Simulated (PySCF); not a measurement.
Structure problem from calculated spectra and properties.

Elements present: C, H, N and Si. Monoisotopic mass: 161.0805 u.

| Property | Result |
| --- | --- |
| 1H NMR | chemical shifts (computed TMS as zero) by class: 8.78 (1 H), 8.59 (1 H), 5.01 (1 H), 4.94 (1 H), 4.59 (1 H), 2.97 (3 H), 2.84 (3 H), 0.88 (1 H), 0.07 (3 H) ppm [GIAO PBE0/pcSseg-1] |
| Rotational structure | rotational constants A, B, C: 1.468, 0.916, 0.605 GHz [GFN2-xTB] |
| 13C NMR | chemical shifts (computed TMS as zero) by class: 174.6 (1 C), 33.9 (1 C), 31.6 (1 C), -0.2 (1 C) ppm [GIAO PBE0/pcSseg-1] |
| Dipole | 0.82 D [PBE0/pcSseg-1] |
| NMR, other nuclei | isotropic shieldings of nuclei other than C and H, by class: -156 (1 N), 228 (1 N), 234 (1 N), 376 (1 Si), 385 (1 Si) ppm [GIAO PBE0/pcSseg-1] |

The electronic properties come from PySCF, for the isolated species, density fitting. Levels stand in brackets. One conformer (not necessarily the lowest) at the GFN2-xTB geometry, without solvent, vibrations or thermal averaging. NMR values are class means; diastereotopic atoms form classes of their own.

Question: Which formula fits the mass and the elements?

Answer: C4H15N3Si2 (calculated 161.0805). No other formula that holds each of these elements comes within 0.0003 u with a fitting electron parity and a possible valence count.

Question: Propose a structure and show how it fits.

Answer: Numbering: `[CH2:1]=[N:2][Si@H:3]([NH:4][CH3:5])[N:6]([CH3:7])[SiH2:8][CH3:9]`. Its formula, C4H15N3Si2, gives 1 degree of unsaturation: 0 rings and 1 π bond in the structure found. 4 carbons fall into 4 classes; from least to most shielded: C=N carbon [C1] (174.6 ppm), N-methyl carbon [C7] (33.9 ppm), N-methyl carbon [C5] (31.6 ppm), Si-methyl carbon [C9] (-0.2 ppm). Hydrogen classes from least to most shielded: 1 H on a C=N carbon, C1 (8.78 ppm), 1 H on a C=N carbon, C1 (8.59 ppm), 1 H on an SiH silicon, Si3 (5.01 ppm), 1 H on an SiH2 silicon, Si8 (4.94 ppm), 1 H on an SiH2 silicon, Si8 (4.59 ppm), 3 H on an N-methyl carbon, C5 (2.97 ppm), 3 H on an N-methyl carbon, C7 (2.84 ppm), 1 H on a silicon-bound nitrogen, N4 (0.88 ppm), 3 H on an Si-methyl carbon, C9 (0.07 ppm, a mean of values up to 0.7 ppm apart in this geometry). The other shieldings belong to: -156 ppm, C=N nitrogen [N2]; 228 ppm, silicon-bound nitrogen [N4]; 234 ppm, nitrogen bridging silicon atoms [N6]; 376 ppm, SiH2 silicon [Si8]; 385 ppm, SiH silicon [Si3]. The optimised geometry has point group C1 and is an asymmetric top. Structure: `C=N[Si@H](NC)N(C)[SiH2]C`. The assignments are read from this structure; whether some other isomer fits the data as well wasn't checked. The mirror image fits equally.

Shape of the structure used: `[CH2:1]=[N:2][Si@H:3]([NH:4][CH3:5])[N:6]([CH3:7])[SiH2:8][CH3:9]`: C1–N2–Si3–N4 -123°, N2–Si3–N4–C5 180°, N2–Si3–N6–C7 156°, Si3–N6–Si8–C9 -28°.

Cost: the PBE0/pcSseg-1 NMR shielding run behind this (24 atoms in its input) took 2.2 min on one thread of Arm Neoverse N1, with a peak memory of 1.1 GiB. The host was shared, so the time is rough.
